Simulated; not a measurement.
Values are calculated unless marked as measured or tabulated.
Rf, configuration [Rn] 5f14 6d2 7s2 (the NIST ground configuration). Code: a radial shooting solver on a logarithmic mesh with Libxc functionals. Model: scalar-relativistic Kohn-Sham, r2SCAN, spin-polarised, spherical densities, finite nucleus; open shells are filled with parallel spins first (spin-orbit coupling, left out, can overturn this in heavy ions); meta-GGA in the generalised Kohn-Sham scheme; Fermi nuclear charge, rms radius 5.95 fm (estimated from 0.836 A^(1/3) + 0.57 fm).

Local quantities along the radius. ELF = 1/(1 + alpha^2) is the electron localisation function; alpha = (tau - tau_W)/tau_unif compares the Pauli kinetic energy density with that of the uniform gas (summed over spins); 4 pi r^2 rho is in e/bohr. tau is taken from the large components.

| r (bohr) | ELF | alpha | 4 pi r^2 rho |
|---|---|---|---|
| 0.0005687 | 1.000 | 0.01381 | 22.50 |
| 0.0006673 | 1.000 | 0.01498 | 27.29 |
| 0.0007831 | 1.000 | 0.01637 | 32.94 |
| 0.000919 | 1.000 | 0.01806 | 39.55 |
| 0.001078 | 1.000 | 0.02012 | 47.23 |
| 0.001266 | 0.999 | 0.02266 | 56.02 |
| 0.001485 | 0.999 | 0.02587 | 65.96 |
| 0.001729 | 0.999 | 0.02973 | 76.41 |
| 0.002029 | 0.999 | 0.03499 | 88.36 |
| 0.002381 | 0.998 | 0.04197 | 101.0 |
| 0.002794 | 0.997 | 0.05146 | 113.9 |
| 0.003279 | 0.996 | 0.06467 | 126.6 |
| 0.003848 | 0.993 | 0.08355 | 138.1 |
| 0.004516 | 0.988 | 0.1113 | 147.7 |
| 0.005299 | 0.977 | 0.1534 | 154.5 |
| 0.006219 | 0.954 | 0.2186 | 157.6 |
| 0.007298 | 0.906 | 0.3215 | 156.7 |
| 0.008564 | 0.811 | 0.4827 | 152.1 |
| 0.01005 | 0.657 | 0.7224 | 145.3 |
| 0.01179 | 0.485 | 1.031 | 138.6 |
| 0.01384 | 0.366 | 1.316 | 135.2 |
| 0.01624 | 0.336 | 1.406 | 138.3 |
| 0.01906 | 0.395 | 1.237 | 149.8 |
| 0.02219 | 0.517 | 0.9667 | 167.7 |
| 0.02604 | 0.653 | 0.7284 | 189.5 |
| 0.03056 | 0.736 | 0.5989 | 207.0 |
| 0.03586 | 0.745 | 0.5843 | 212.5 |
| 0.04208 | 0.670 | 0.7017 | 203.2 |
| 0.04938 | 0.510 | 0.9804 | 184.7 |
| 0.05795 | 0.369 | 1.309 | 169.9 |
| 0.068 | 0.368 | 1.311 | 171.1 |
| 0.0798 | 0.509 | 0.9823 | 188.7 |
| 0.09365 | 0.659 | 0.7188 | 207.0 |
| 0.1099 | 0.695 | 0.6617 | 205.3 |
| 0.129 | 0.581 | 0.8498 | 178.7 |
| 0.1513 | 0.377 | 1.285 | 147.4 |
| 0.1776 | 0.342 | 1.387 | 137.4 |
| 0.2084 | 0.527 | 0.9478 | 150.3 |
| 0.2446 | 0.689 | 0.6718 | 159.0 |
| 0.2847 | 0.696 | 0.6603 | 141.3 |
| 0.3341 | 0.536 | 0.9311 | 102.4 |
| 0.3921 | 0.312 | 1.484 | 69.81 |
| 0.4601 | 0.342 | 1.386 | 58.75 |
| 0.54 | 0.567 | 0.8740 | 59.74 |
| 0.6337 | 0.644 | 0.7435 | 56.97 |
| 0.7436 | 0.582 | 0.8482 | 46.87 |
| 0.8727 | 0.492 | 1.016 | 35.05 |
| 1.024 | 0.463 | 1.077 | 25.61 |
| 1.202 | 0.490 | 1.020 | 18.53 |
| 1.41 | 0.502 | 0.9963 | 12.74 |
| 1.655 | 0.443 | 1.122 | 8.062 |
| 1.942 | 0.327 | 1.436 | 4.805 |
| 2.279 | 0.244 | 1.760 | 2.914 |
| 2.675 | 0.262 | 1.680 | 1.934 |
| 3.139 | 0.370 | 1.305 | 1.366 |
| 3.654 | 0.458 | 1.088 | 0.9510 |
| 4.288 | 0.431 | 1.149 | 0.5788 |
| 5.032 | 0.291 | 1.561 | 0.2986 |
| 5.905 | 0.120 | 2.702 | 0.1267 |
| 6.929 | 0.030 | 5.694 | 0.04358 |
| 8.132 | 0.005 | 14.10 | 0.01207 |
| 9.543 | 0.001 | 39.44 | 0.002690 |
| 11.2 | 0.000 | 120.4 | 0.0004837 |

On this mesh the ELF has minima near r = 0.016, 0.068, 0.18, 0.39, 2.3 bohr, which separate the shells, and maxima near 0.036 (0.75), 0.11 (0.70), 0.28 (0.70), 0.63 (0.64), 1.4 (0.50), 3.7 (0.46).

The run behind this took 0.47 s on one thread (processor not recorded).
